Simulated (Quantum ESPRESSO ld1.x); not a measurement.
The numbers below are computed, except where a source is named.
One sound ld1.x (Quantum ESPRESSO 7.5) input for the nobelium ion No2+ gives E = -32788.117 hartree in 30 iterations:

```
 &input
    zed=102.0,
    iswitch=1,
    rel=0,
    dft='PBESOL',
    config='[Rn] 5f14',
    prefix='ld1',
    max_out_wfc=37,
    file_charge='ld1.rho',
 /
```

Changed or added lines, one case at a time, and what came of them:

- tr2=1e-1: inaccurate. The cycle stops early, after 8 iterations, and the energy is off by +2.954 hartree against the sound run.
- config='[Rn] 5f14 7d-1': harmless. A negative occupation marks a state as unused; the result equals that of the sound run.
- config='[Rn] 5f14 5f14': refused. The program stops in el_config with "wavefunction 5F found too many times": a shell may stand twice only as spin up and down (lsd = 1) or as its two j (rel = 2, l > 0), within their capacities.
- zed=118.0: refused. The program stops in ld1_readin with "wrong nuclear charge zed: 118.00": zed must lie above 0 and at most 103.
- config='[Rn] 5f14 1s1': refused. The program stops in el_config with "wavefunction 1S found too many times": the bracketed core already holds 1s.
- rel=2 cau_fact=74.08: crashed. The program stops in dirsol with "no classical turning point found": with c below Z the Dirac equation of a point nucleus has no 1s solution.
- lsd=1 dft='PBE': silently wrong. The run ends normally, but in this build (ld1.x 7.5) Etot and Exc of a spin-polarised run lack the gradient corrections of exchange and correlation and come out near their LSDA values (nitrogen, PBE: -54.132 hartree against -54.536 from two other codes). The eigenvalues and orbitals are those of the GGA; the energies must not be used.
